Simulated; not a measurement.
Values are calculated unless marked as measured or tabulated.
Ionisation ladder of mercury, from Hg66+ to Hg79+. Each ion is in the ground configuration listed by NIST, and IE = E(next ion) - E(this ion), with E = 0 for the bare nucleus. Code: a radial shooting solver on a logarithmic mesh with Libxc functionals. Model: scalar-relativistic Kohn-Sham, PBE, spin-polarised, spherical densities, finite nucleus; open shells are filled with parallel spins first (spin-orbit coupling, left out, can overturn this in heavy ions); Fermi nuclear charge, rms radius 5.4648 fm.

species  configuration  E (hartree)  IE, Delta-SCF (eV)  -e(HOMO) (eV)     HOMO  IE, NIST (eV)    kind  error (eV)
Hg66+     [Ne] 3s2 3p2  -14351.8830              7655.6         7591.8    3p up           8010  theory      -354.4
Hg67+     [Ne] 3s2 3p1  -14070.5444              7788.7         7726.0    3p up           8160  theory      -371.3
Hg68+         [Ne] 3s2  -13784.3159              8496.3         8436.8       3s           8470  theory       +26.3
Hg69+         [Ne] 3s1  -13472.0818              8643.6         8583.4    3s up           8620  theory       +23.6
Hg70+             [Ne]  -13154.4341             19132.2        18959.8       2p          18550  theory      +582.2
Hg71+     [He] 2s2 2p5  -12451.3396             19494.0        19322.8  2p down          18910  theory      +584.0
Hg72+     [He] 2s2 2p4  -11734.9489             19849.5        19681.8  2p down          19310  theory      +539.5
Hg73+     [He] 2s2 2p3  -11005.4940               20329          20150    2p up          19680  theory      +649.3
Hg74+     [He] 2s2 2p2  -10258.4066               20701          20523    2p up          22120  theory     -1418.9
Hg75+     [He] 2s2 2p1   -9497.6555               21066          20892    2p up          22580  theory     -1513.7
Hg76+         [He] 2s2   -8723.4834               23233          23092       2s          23170  theory       +62.6
Hg77+         [He] 2s1   -7869.7004               23603          23460    2s up        23544.1  theory       +59.3
Hg78+             [He]   -7002.2927               94484          93912       1s        94124.7  theory      +359.2
Hg79+              1s1   -3530.0717               96058          95481    1s up        95898.2  theory      +160.0

Reference values: NIST Atomic Spectra Database (exp. = measured, semi-emp. = semi-empirical, theory = theoretical value adopted there). The ionisation energy per charge of the ion left behind rises most, in proportion, at Hg78+ ([He]), from 302.61 to 1196.0 eV. Open shells are spherical and high-spin; term and fine-structure splittings are not resolved. Spin-orbit splitting is averaged out at the scalar-relativistic level.

Timing: 14 timed runs behind this took 0.03 to 0.12 s of wall time each (median 0.08 s), on one thread (processor not recorded).
